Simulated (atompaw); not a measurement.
# LDA (PW92) PAW (atompaw) dataset for neptunium (Np), scalar-relativistic all-electron reference.

atompaw 4.2.0.5 input, output lines left out:

```
Np 93
LDA-PW scalarrelativistic loggrid 2001 logderivrange -5 5 251
7 7 6 5 0 0
7 1 0
6 2 0
5 3 5
0 0 0
c
c
c
c
c
v
v
c
c
c
c
v
v
c
c
c
v
c
v
3
3.00 2.15 2.85 1.55
n
n
y
1.15
n
y
0.75
n
custom rrkj vanderbiltortho besselshape
bessel
1.65
3.00
2.50
3.00
3.00
3.00
1.85
1.85
```

- Cutoffs needed: 40 Ry and 70 Ry (the cutoffs (Ry, on a coarse ladder) from which the occupation-weighted sum of valence levels, in a spherical-Bessel basis at the reference potential, stays within 10 and 1 mRy of its value at 400 Ry)
- Ghost test: no extra level below or beside the all-electron valence levels (s, p, d, f tested) (spherical-Bessel basis up to 400 Ry, 20 bohr box)
- Lowest eigenvalue of the overlap operator: 0.09 (p channel)
- Overlap eigenvalues printed by atompaw (projector basis): 0.0206, 0.101, 0.296, 2.3, 19.7, 31.9, 39, 59.9
- Share of each valence orbital outside the PAW sphere: 6s 0 %, 7s 79 %, 6p 4 %, 7p 96 %, 6d 56 %, 5f 6 %

Time and hardware: the atompaw run behind this needed 20 s of wall time on one thread (processor not recorded).
